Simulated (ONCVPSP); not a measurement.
Before and after: ONCV potential for Am (Z = 95)

Am, optimised norm-conserving Vanderbilt (ONCV), made with ONCVPSP 4.0.1 (PBE, scalar-relativistic). Core [Xe] 4f14 5d10, reference 5f7 6s2 6p6 7s1 7p1. Waves: 6s+7s: rc 2.30 bohr, ncon 4, nbas 8, qcut 6.4 1/bohr, 2 projectors; 6p+7p: rc 3.35 bohr, ncon 4, nbas 8, qcut 4.7 1/bohr, 2 projectors; d scattering state at 0.23 Ha: rc 2.50 bohr, ncon 3, nbas 7, qcut 4.4 1/bohr, 2 projectors, debl 1.7 Ha; 5f: rc 1.20 bohr, ncon 4, nbas 7, qcut 10 1/bohr, 2 projectors, debl 1.8 Ha. Local part: polynomial inside 0.85 bohr (lpopt 5, dvloc0 4 Ha). Core correction: polynomial model core, fcfact 0.55.

In the d channel the program set the typed energies aside and used 0.050, 1.750 Ha.

Change: f: rc 1.7.

Cutoffs: the cutoffs (Ha) at which the residual kinetic energy of the hardest occupied pseudo-wave falls to 1 and 0.1 mHa per electron; they do not see the model core or the augmentation charge, which bear on the density cutoff. Errors are all-electron minus pseudo energies relative to the spin-unpolarised reference configuration.

Task: Predict the effect on cutoff, ghosts and configuration errors.

Result: The potential gets softer (86 Ha and 138 Ha → 40 Ha and 45 Ha); both files keep a bound ghost (d, p, s); the errors of the 4 common tests hardly move. A larger radius leaves more room for a smooth pseudo-wave, so fewer plane waves are needed.

```tsv
quantity	base	changed
cutoff, loose	86 Ha	40 Ha
cutoff, tight	138 Ha	45 Ha
loose cutoff by channel	s 12 Ha, p 5.9 Ha, f 86 Ha	s 12 Ha, p 5.9 Ha, f 40 Ha
bound ghosts	s, p, d	s, p, d
GHOST(+) flags under 300 eV	s at 110.8 eV	s at 110.8 eV
error for 5f7 6s2 6p6 7s2 7p0, meV [ΔE -3.07 eV]	+2.4	+2.4
error for 5f7 6s2 6p6 7s1 7p0, meV [ΔE 3.33 eV]	-2.4	-2.4
error for 5f7 6s2 6p6 7s0 7p0, meV [ΔE 15.20 eV]	-9.2	-9.0
error for 5f7 6s2 6p6 7s0 7p1, meV [ΔE 7.33 eV]	-4.8	-4.7
s: phases at 2.34 bohr within 0.05 rad from the reference energy up to (Ha; the scan ends near 5)	3.5	3.5
p: phases at 3.39 bohr within 0.05 rad from the reference energy up to (Ha; the scan ends near 5)	2.0	2.0
d: phases at 2.54 bohr within 0.05 rad from the reference energy up to (Ha; the scan ends near 5)	to the end of the scan	to the end of the scan
rms error of d²Exc/dni dnj with the model core, mHa	0.89	1.05
```

 A true bound ghost makes a file unfit for plane-wave use even where its test errors are small: the radial tests pick states by their node count and pass the ghost by.

The phases are scanned on a grid, which can step over a narrow ghost, so a range of agreement may be shorter than given.

Cost: of two timed runs behind this, the shorter took 9.2 s of wall time and the longer 9.4 s, on one thread (processor not recorded).
